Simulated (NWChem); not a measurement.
C₃H₆N₂Si; SMILES N(/C)=C(\C#N)[SiH3]

```xyz
12

C      1.0833     2.1402     0.0000
N      1.2718     0.7063     0.0000
C      0.2766    -0.1002     0.0000
Si    -1.6380     0.1715     0.0000
C      0.6059    -1.5168     0.0000
N      0.7664    -2.6691     0.0000
H      1.5968     2.5489    -0.8786
H      1.5968     2.5489     0.8786
H      0.0406     2.4826     0.0000
H     -2.1732    -0.4921     1.2136
H     -2.0175     1.6038     0.0000
H     -2.1732    -0.4921    -1.2136
```
Atoms are numbered in this order, from 1.

Geometry: optimised at B3LYP/6-31G* (spherical d).

Symmetry labels are those of Cs in the frame above (b1 and b2, or b-type labels, depend on it).

**Question.** List the 4 lowest vertical singlet excitations from PBE0/6-31+G* (spherical d), TDA (NWChem).

**Answer.** 
```
state  energy (eV)  oscillator strength  symmetry  leading excitation (squared amplitude)
-----  -----------  -------------------  --------  --------------------------------------
S1            3.92                0.000        a"                      HOMO → LUMO (0.99)
S2            5.88                0.000        a"                    HOMO−2 → LUMO (0.96)
S3            6.31                0.188        a'                    HOMO−1 → LUMO (0.59)
S4            6.35                0.071        a'                    HOMO → LUMO+1 (0.80)
```
